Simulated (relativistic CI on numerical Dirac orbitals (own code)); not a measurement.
# Sensitivity of the levels of At⁴⁸⁺ to α and to the nuclear radius

These numbers are calculated, not measured: Dirac-Coulomb-Breit CI, separate exchange-only KLI orbitals for each configuration, derivatives by finite differences, unscaled Slater integrals, QED left out (own radial code, finite nucleus).

Configurations in the expansion (outside the closed core [Ar] 3d10): 4s2 4p6 4d, 4s2 4p6 4f, 4s2 4p5 4d2, 4s2 4p5 4d 4f, 4s 4p6 4d2, 4s 4p6 4d 4f. Double excitations out of closed p, d and f shells are left out; levels of such configurations are missing from the list, as are those of other unlisted configurations, and high levels can miss mixing partners.

With x = (α/α₀)² − 1 an excitation energy changes as ω = ω₀ + qx; K = 2q/ω₀ is the relative enhancement. Terms are leading LS components, so labels can repeat. The field-shift factor is F = δν/δ⟨r²⟩ for the transition from the lowest level.

Lowest level 4s2 4p6 4d 2D_3/2.

| Level | ω₀ (cm⁻¹) | q (cm⁻¹) | K | F (GHz/fm²) |
| --- | --- | --- | --- | --- |
| 4s2 4p6 4d 2D_5/2 | 323849 | 332300 | 2.05 | 16.1 |
| 4s2 4p5 4d2 4D°_3/2 | 1561476 | 92440 | 0.118 | 26.3 |
| 4s2 4p5 4d2 4D°_1/2 | 1571426 | 110900 | 0.141 | 28 |
| 4s2 4p5 4d2 4F°_5/2 | 1597201 | 97420 | 0.122 | 25.9 |
| 4s2 4p5 4d2 2G°_7/2 | 1611330 | 90310 | 0.112 | 23.7 |
| 4s2 4p5 4d2 2P°_3/2 | 1693898 | 106000 | 0.125 | 26.9 |
| 4s2 4p5 4d2 4D°_5/2 | 1855970 | 419600 | 0.452 | 41.1 |
| 4s2 4p5 4d2 4G°_9/2 | 1885895 | 420100 | 0.445 | 38.3 |
| 4s2 4p5 4d2 4F°_7/2 | 1892831 | 425800 | 0.45 | 40.5 |
| 4s2 4p5 4d2 4D°_3/2 | 1914181 | 428000 | 0.447 | 42.6 |
| 4s2 4p5 4d2 4P°_5/2 | 1918837 | 425800 | 0.444 | 41.9 |
| 4s2 4p5 4d2 2H°_11/2 | 1930424 | 423300 | 0.439 | 38.4 |
| 4s2 4p5 4d2 2G°_7/2 | 1938134 | 419900 | 0.433 | 41.8 |
| 4s2 4p5 4d2 2S°_1/2 | 1959981 | 423800 | 0.432 | 42.2 |
| 4s2 4p5 4d2 2F°_7/2 | 1984841 | 425300 | 0.429 | 43.7 |
| 4s2 4p5 4d2 4D°_5/2 | 1989545 | 422600 | 0.425 | 42.8 |
| 4s2 4p5 4d2 4S°_3/2 | 2002885 | 426100 | 0.426 | 43.8 |
| 4s2 4p5 4d2 2G°_9/2 | 2011473 | 425100 | 0.423 | 43.1 |
| 4s2 4p5 4d2 2F°_5/2 | 2054651 | 398800 | 0.388 | 48.8 |
| 4s2 4p5 4d2 2D°_3/2 | 2127238 | 467200 | 0.439 | 24.7 |
| 4s2 4p5 4d2 2P°_1/2 | 2196521 | 449100 | 0.409 | 32.7 |
| 4s2 4p5 4d2 4G°_11/2 | 2209321 | 744300 | 0.674 | 53.5 |
| 4s2 4p5 4d2 2F°_7/2 | 2220140 | 654500 | 0.59 | 56.9 |

At this charge energies of transitions that change n are usually good to better than 1 %, and those within a shell (Δn = 0) to a few per cent.
